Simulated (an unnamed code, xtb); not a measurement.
## Isomers of C5H7FN2 in order of energy

11 gas-phase structures of C5H7FN2, from a drawn sample of its isomers (lower ones may exist). Each was relaxed with GFN2-xTB:

A. `CCn1cnc(F)c1`, a singlet
B. `CCn1cncc1F`, a singlet
C. `Cc1cc(F)n(C)n1`, a singlet
D. `Cc1cc(F)nn1C`, a singlet
E. `CCc1c[nH]c(F)n1`, a singlet
F. `Cc1cnc(F)n1C`, a singlet
G. `Cc1cc(CF)[nH]n1`, a singlet
H. `Cc1cnn(C)c1F`, a singlet
I. `CCn1ccnc1F`, a singlet
J. `CCc1cc(F)n[nH]1`, a singlet
K. `Cn1cc(CF)cn1`, a singlet

Task: Make a reasoned guess at their ranking by r2SCAN-D4/def2-SVP single-point energy.

Result: Calculated order at r2SCAN-D4/def2-SVP: E (0.0), F (1.7), I (4.6), A (5.7), B (9.9), J (11.4), D (12.0), G (13.4), C (14.9), H (16.6), K (19.6) kcal/mol. Less than 1 kcal/mol parts J and D, so the order within that pair means little.

Energies above the lowest of each column, in kcal/mol; the last columns are at PBE-D3(BJ)/def2-SVP geometries and were run for some of them only (a dash: not run or not comparable):

| structure | GFN2-xTB | HF/STO-3G | r2SCAN-D4/def2-SVP | PBE-D3(BJ)/def2-SVP | CCSD(T)/def2-SVP + ΔMP2/def2-TZVPP |
| --- | --- | --- | --- | --- | --- |
| E | 5.5 | 2.3 | 0.0 | 0.0 | 0.0 |
| F | 0.0 | 0.0 | 1.7 | 2.1 | 3.3 |
| I | 3.0 | 3.2 | 4.6 | 4.9 | 4.9 |
| A | 4.2 | 4.8 | 5.7 | 5.3 | 5.4 |
| B | 5.5 | 5.4 | 9.9 | 9.4 | 9.6 |
| J | 17.3 | 9.5 | 11.4 | 10.7 | – |
| D | 11.1 | 8.0 | 12.0 | – | – |
| G | 19.3 | 16.5 | 13.4 | – | – |
| C | 13.9 | 9.7 | 14.9 | – | – |
| H | 14.8 | 10.9 | 16.6 | – | – |
| K | 17.6 | 19.7 | 19.6 | – | – |

CCSD(T)/def2-SVP + ΔMP2/def2-TZVPP puts E lowest of those it was run on; GFN2-xTB picks F, HF/STO-3G picks F. Flexible structures stand in one conformer each, not always the lowest. Frequencies (GFN2-xTB) were run for A, B, E, F, I alone. ΔMP2 is the change of the MP2 energy from the smaller to the larger basis.

Over these structures GFN2-xTB departs from r2SCAN-D4/def2-SVP by 3.0 kcal/mol on average once a common shift is removed. The r2SCAN-D4/def2-SVP energy: about 1.6 s on a shared host (unnamed code).

Hardware used for the timed runs behind this: 4 threads of Arm Neoverse V2. The machines were shared, and the unnamed code was a development build.
